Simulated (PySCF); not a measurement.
Isomers of C2H8OSSi2, one GFN2-xTB conformer each. Single-point energies are computed at PBE0/pcSseg-1 (PySCF, gas phase, no added dispersion term), electronic only.

```json
{"SMILES": "C=CO[SiH2]S[SiH3]", "GFN2-xTB relative energy (kcal/mol)": "0.1"}
{"SMILES": "CC(=S)[SiH2]O[SiH3]", "GFN2-xTB relative energy (kcal/mol)": "0.0"}
```

Conformers: `[CH2:1]=[CH:2][O:3][SiH2:4][S:5][SiH3:6]` with C1–C2–O3–Si4 -2°, C2–O3–Si4–S5 178°, O3–Si4–S5–Si6 180°; `[CH3:1][C:2](=[S:3])[SiH2:4][O:5][SiH3:6]` with C1–C2–Si4–O5 -12°, C2–Si4–O5–Si6 180°.

Problem. What does PBE0/pcSseg-1 give for the same structures?

Solution. 
| SMILES | PBE0/pcSseg-1 E (Eh) | PBE0/pcSseg-1 (kcal/mol) | GFN2-xTB (kcal/mol) | point group |
| --- | --- | --- | --- | --- |
| CC(=S)[SiH2]O[SiH3] | -1132.85183 | 0.0 | 0.0 | C1 |
| C=CO[SiH2]S[SiH3] | -1132.84889 | 1.8 | 0.1 | near Cs |

Both levels put the same isomer lowest. As drawn, the lower has an Si–C bond and a C=S bond, which the higher lacks; the higher has a C=C bond outside aromatic rings, which the lower lacks. Neighbours under 2.5 kcal/mol apart (CC(=S)[SiH2]O[SiH3] and C=CO[SiH2]S[SiH3]) can change places with a better method, another conformer or zero-point energy.

Problem. Which frontier levels, dipoles and rotational constants go with these structures?

Solution. 
```tsv
SMILES	HOMO (eV, PBE0/pcSseg-1)	LUMO (eV)	dipole (D)	A, B, C (MHz)
CC(=S)[SiH2]O[SiH3]	-6.31	-2.37	2.79	5026, 797.8, 706.3
C=CO[SiH2]S[SiH3]	-7.24	-0.19	1.84	7203, 751.7, 691.6
```

Of two timed runs behind this (PBE0/pcSseg-1 NMR shielding; inputs of 14 atoms), the shorter needed 42 s of wall time and the longer 43 s, on one thread of Arm Neoverse N1. The hosts were shared, so the times are rough.
